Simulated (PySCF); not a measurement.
C6H7P.
Cartesian coordinates in Å at the GFN2-xTB level; atoms count from 1:
```xyz
14
C6H7P angstrom
C      2.3011   -0.2990    0.2218
C      0.8026   -0.2508    0.1230
C      0.1975    0.9209   -0.2954
C     -1.1699    1.0954   -0.4255
C     -2.0812    0.0902   -0.1431
C     -1.7067   -1.1637    0.2883
P     -0.0783   -1.6962    0.5501
H      2.7549   -0.0938   -0.7478
H      2.6613    0.4538    0.9229
H      2.6355   -1.2772    0.5612
H      0.8421    1.7583   -0.5367
H     -1.5412    2.0539   -0.7603
H     -3.1357    0.3014   -0.2674
H     -2.4828   -1.8936    0.4869
```

A PySCF run (density fitting, gas phase, GFN2-xTB geometry) gave HOMO -8.06 eV, LUMO -0.31 eV, dipole 1.52 D.

**Question.** Which of these levels was it?
A. BHandHLYP/Sadlej pVTZ
B. PBE0/pcSseg-1
C. CAM-B3LYP/def2-SVPD

**Answer.** C. It is CAM-B3LYP/def2-SVPD. All candidates on this geometry:

```csv
level and settings,kind,basis functions,SCF cycles,E (Eh),HOMO (eV),LUMO (eV),dipole (D)
PBE0/pcSseg-1,global hybrid,161,14,-573.7381,-6.98,-1.37,1.63
BHandHLYP/Sadlej pVTZ,global hybrid,239,12,-574.0827,-7.64,-0.51,1.62
CAM-B3LYP/def2-SVPD,range-separated hybrid,200,13,-573.7934,-8.06,-0.31,1.52
```

The nearest other candidate, by the summed differences of HOMO and LUMO, is BHandHLYP/Sadlej pVTZ: its HOMO differs by +0.42 eV and its LUMO by -0.20 eV. Cycle counts include a coarse-grid stage where the run had one.

Wall-clock times with 14 atoms in the input: PBE0/pcSseg-1 NMR shielding, 20 s on one thread of Arm Neoverse V2; TDDFT CAM-B3LYP/def2-SVPD, 74 s on one thread of Arm Neoverse N1; BHandHLYP/Sadlej pVTZ NMR shielding, 1.8 min on one thread of Intel Xeon at 2.5 GHz. Each time covers all that its run computed. The hosts were shared with other jobs.
